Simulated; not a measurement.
Task: Charge is removed step by step from the 5d down level of neutral radon, starting from [Xe] 4f14 5d(up 5, down 5) 6s2 6p6. Code: a radial shooting solver on a logarithmic mesh with Libxc functionals. Model: scalar-relativistic Kohn-Sham, BLYP, spin-polarised, spherical densities, finite nucleus; Fermi nuclear charge, rms radius 5.6915 fm. At the starting occupation the eigenvalue is -46.052 eV. Estimate the energy to remove one whole electron from this level, the eigenvalue at the end, and how far E(n) bends from a straight line.

Result: Delta-SCF 52.829 eV; final eigenvalue -59.926 eV; the deviation from the straight line is -1.735 eV at 0.5 electron removed, the largest on the grid computed. Slater's transition state (half an electron removed) gives 52.792 eV. Integrating minus the eigenvalue over the occupation (Janak's theorem) gives 52.858 eV. In this scalar-relativistic scheme the density is built from large components alone, so the theorem holds only approximately. The mean slope of the eigenvalue, de/dn, is 13.9 eV per electron.

Timing: 5 timed runs behind this took 0.31 to 0.33 s of wall time each (median 0.31 s), on one thread (processor not recorded).
